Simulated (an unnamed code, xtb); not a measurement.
One start relaxed at several levels (xtb for GFN2-xTB, else the unnamed code in def2-TZVP; correlated levels with the program's default frozen cores; the unnamed code runs restricted): GeH4, start shape: tetrahedral.

```xyz
5

Ge     0.0000     0.0000     0.0000
H      0.4600     0.9750     1.0263
H     -0.2274     0.7074    -1.2898
H     -1.2704    -0.6319     0.4500
H      1.0378    -1.0507    -0.1866
```
Charge 0, spin multiplicity 1.

Bonds are judged by distance (1.2 times the sum of covalent radii, 1.32 for bridging hydrogen, 1.5 where pieces are held stiffly; atoms across a flat four-ring of two O, N, S or halogen bridges, and doubly bridged s-block atoms, are not joined).

```tsv
level	first stationary point	lowering from it (kcal/mol)	final structure	point group	Ge–H bonds (Å)	lowest mode (cm⁻¹)	rough cost (core-s, shared machine)
GFN2-xTB	minimum	0.0	same bonds, tetrahedral	Td	1.483	766	-
HF	minimum	0.0	same bonds, tetrahedral	Td	1.534	908	9
r2SCAN	minimum	0.0	same bonds, tetrahedral	Td	1.530	819	10
MP2	minimum	0.0	same bonds, tetrahedral	Td	1.525	851	10
CCSD(T)	minimum	0.0	same bonds, tetrahedral	Td	___	___	100
```

Problem. Estimate the withheld CCSD(T) entries.

Solution. 
- CCSD(T), Ge–H bonds (Å): 1.533
- CCSD(T), lowest mode (cm⁻¹): 832
